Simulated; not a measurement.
Values are calculated unless marked as measured or tabulated.
Species: Dy32+. Configuration: [Ar] 3d10 4s1 4p4 4d1 (not the ground configuration).

Code: a radial shooting solver on a logarithmic mesh with Libxc functionals. Model: scalar-relativistic Kohn-Sham, PBE, spin-polarised, spherical densities, finite nucleus; open shells are filled with parallel spins first (spin-orbit coupling, left out, can overturn this in heavy ions); Fermi nuclear charge, rms radius 5.2218 fm.

Energy parts (hartree):
part                       energy
total                 -11592.8152
kinetic                12545.8911
electron-nucleus      -26711.1509
Hartree                 2789.1573
exchange-correlation    -216.7127

Orbitals (lengths in bohr, moments of r in powers of bohr; <r^-3> diverges for s and p1/2; r(max) is where P^2 peaks):
| orbital | occ. | eigenvalue (hartree) | <r> | r(max) | <r^-3> |
|---|---|---|---|---|---|
| 1s up | 1 | -2017.545 | 0.02112 | 0.01338 | - |
| 1s down | 1 | -2017.456 | 0.02112 | 0.01338 | - |
| 2s up | 1 | -373.8008 | 0.08968 | 0.07600 | - |
| 2s down | 1 | -373.7123 | 0.08968 | 0.07600 | - |
| 2p up | 3 | -336.9206 | 0.07935 | 0.06164 | 12830 |
| 2p down | 3 | -336.8209 | 0.07935 | 0.06165 | 12830 |
| 3s up | 1 | -116.7077 | 0.2319 | 0.2141 | - |
| 3s down | 1 | -116.6022 | 0.2317 | 0.2142 | - |
| 3p up | 3 | -105.3631 | 0.2300 | 0.2100 | 2810 |
| 3p down | 3 | -105.2470 | 0.2298 | 0.2101 | 2812 |
| 3d up | 5 | -91.06957 | 0.2080 | 0.1710 | 378.4 |
| 3d down | 5 | -90.94973 | 0.2078 | 0.1710 | 378.7 |
| 4s up | 1 | -52.96472 | 0.4749 | 0.4649 | - |
| 4s down | 0 | -52.39613 | 0.4751 | 0.4640 | - |
| 4p up | 3 | -48.74732 | 0.4869 | 0.4764 | 863.1 |
| 4p down | 1 | -48.18524 | 0.4874 | 0.4757 | 863.3 |
| 4d up | 1 | -43.26807 | 0.4876 | 0.4721 | 112.2 |
| 4d down | 0 | -42.73139 | 0.4882 | 0.4710 | 112.5 |
| 4f up | 0 | -37.68698 | 0.4614 | 0.4040 | 25.43 |
| 4f down | 0 | -37.23049 | 0.4600 | 0.3993 | 25.85 |
| 5s up | 0 | -30.05970 | 0.8150 | 0.8382 | - |
| 5s down | 0 | -29.82756 | 0.8179 | 0.8404 | - |
| 5p up | 0 | -28.13210 | 0.8411 | 0.8677 | 373.6 |
| 5p down | 0 | -27.90930 | 0.8443 | 0.8703 | 372.5 |
| 5d up | 0 | -25.60987 | 0.8625 | 0.8930 | 49.74 |
| 5d down | 0 | -25.40443 | 0.8659 | 0.8959 | 49.71 |

The highest occupied level is 4d up at -1177.4 eV. The configuration is held as typed, so some empty levels lie below it. The spin density at the nucleus is 2872 e/bohr^3 (1s -3, 2s 1, 3s -1, 4s 2875). The density falls to 0.001 e/bohr^3 at r = 1.20 bohr. The electron density at the nucleus is 7.761e+05 e/bohr^3 (large components only). Summed over all electrons, <r^2> = 2.657 bohr^2, which gives a Langevin (diamagnetic) susceptibility term of -2.1 x 10^-6 cm^3/mol. Spin moment in Bohr magnetons: 4.

The calculation behind this needed 0.22 s (wall time) on one thread (processor not recorded).
